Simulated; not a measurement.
`[SiH3][O][AlH][Br]` + `COB(Cl)Cl` → `C[O][AlH][Br]` + `[SiH3]OB(Cl)Cl`  (redistribution)

Computed with an electronic-structure code on PBE0-D4/def2-TZVP structures; ΔE is electronic, products minus reactants. CCSD(T)/CBS adds triple-zeta CCSD(T) − MP2 to the extrapolated MP2 energy (def2 sets, frozen cores). Functionals use def2-TZVPP. HSE06 is defined as in plane-wave codes. For Br outer-core shells are correlated without core-valence functions, which leaves a few kJ/mol of doubt a bond. Scalar relativity is left out up to krypton. One conformer a species, not always the lowest.

| level | ΔE (kJ/mol) | difference from CCSD(T)/CBS |
| --- | --- | --- |
| revPBE-D4 | 22.2 | -4.3 |
| B97M-V | 26.8 | 0.3 |
| HSE06-D4 | 24.8 | -1.7 |
| ωB97M-V | 24.6 | -1.9 |
| PBE | 23.9 | -2.6 |
| BHLYP | 27.2 | 0.7 |
| CCSD/def2-SVP | 25.5 | -1.0 |
| CCSD(T)/def2-SVP | 25.1 | -1.4 |
| MP2/def2-TZVPP | 26.7 | 0.2 |
| CCSD/def2-TZVPP | 26.8 | 0.3 |
| CCSD(T)/CBS | 26.5 | 0 |

Largest T1 diagnostic among the species: 0.012.

Leaving LDA and LC-ωPBE aside and taking each functional with its dispersion term where it has one, the values, not all of them listed here, spread over 4.6 kJ/mol, from revPBE-D4 to PBE-QIDH.

CCSD(T)/CBS has its own doubt, a few kJ/mol and more with outer-core shells, so smaller differences from it don't rank the levels.

Wall-clock times of runs on species here (8 atoms): revPBE-D4/def2-TZVPP single point (4 runs), 1.6 to 2.8 s each; PBE0-D4/def2-TZVPP single point (4 runs), 2.5 to 4.5 s each; wB97M-V/def2-TZVPP single point (4 runs), 8.5 to 17 s each; PBE0-D4/def2-TZVP vibrational analysis (4 runs), 93 s to 2.5 min each. They ran on 2 to 4 threads of Arm Neoverse V2 (where recorded). Some hosts were shared with other jobs. The program was a development build.
